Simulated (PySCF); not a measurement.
Compound: trans-Sn(NCMe)2Cl4, C₄H₆Cl₄N₂Sn.
Structure used (PBE0-D3(BJ)/def2-SVP), in Å, numbered top down from 1:
```xyz
17
C4H6Cl4N2Sn angstrom
Sn     0.084    0.015    0.004
N      0.079   -0.010    2.321
C      0.022   -0.015    3.470
C     -0.051   -0.021    4.913
H      0.445    0.875    5.313
H      0.446   -0.919    5.305
H     -1.105   -0.022    5.227
N      0.057    0.027   -2.313
C      0.001    0.016   -3.462
C     -0.070    0.002   -4.906
H     -0.704   -0.834   -5.236
H      0.940   -0.121   -5.324
H     -0.500    0.947   -5.264
Cl     2.470    0.028   -0.014
Cl    -2.304    0.002    0.014
Cl     0.068    2.401    0.033
Cl     0.093   -2.373   -0.018
```

Computed at PBE0/pcSseg-1 (def2-TZVP on Sn) (PySCF, non-relativistic but for the core potentials past Kr), with Q(14N) = 0.02044 b, Q(35Cl) = −0.0817 b: N2, 14N (I = 1): χzz = -2.634 MHz, η = 0.002; Cl14, 35Cl (I = 3/2): χzz = -46.34 MHz, η = 0.176.

Problem. Find the zero-field quadrupole resonance frequencies of 14N at N2.

Solution. From ν± = (3/4)|χ|(1 ± η/3) and ν0 = |χ|η/2: ν+ 1.977 MHz, ν− 1.974 MHz, ν0 0.003 MHz (nitrogen bonded to C and Sn).

Problem. Find the zero-field quadrupole resonance frequencies of 35Cl at Cl14.

Solution. From ν = (|χ|/2)√(1 + η²/3): ν = 23.29 MHz (chlorine bonded to Sn). For 37Cl the ratio of quadrupole moments, 0.7881, gives 18.36 MHz.

Problem. Apply the simplest Townes–Dailey estimate (no s hybridisation, no π bonding), ionic character = 1 − χzz/χ0, where χ0 is the coupling for one missing p electron along the bond: −109.74 MHz for 35Cl.

Solution. Cl14 on Sn1: 1 − (-46.34)/(-109.74) = 0.58. In this model a purely covalent bond gives χ0 and a free halide ion gives zero; s hybridisation or π bonding, where present, is counted here as ionic character.

In a crystal, neighbours and librations shift these lines. Geometry: PBE0-D3(BJ)/def2-SVP; no solvent, vibrations or thermal averaging. Atoms past krypton carry effective core potentials; spin–orbit coupling is left out. With a basis this small, the couplings can be 20 % off.

Cost: the PBE0/pcSseg-1 Sn:def2-TZVP NMR shielding run behind this (17 atoms in its input) took 3.1 min (wall time) on one thread of Intel Xeon at 2.7 GHz, with a peak memory of 1.6 GiB. The host was shared, so the time is rough.
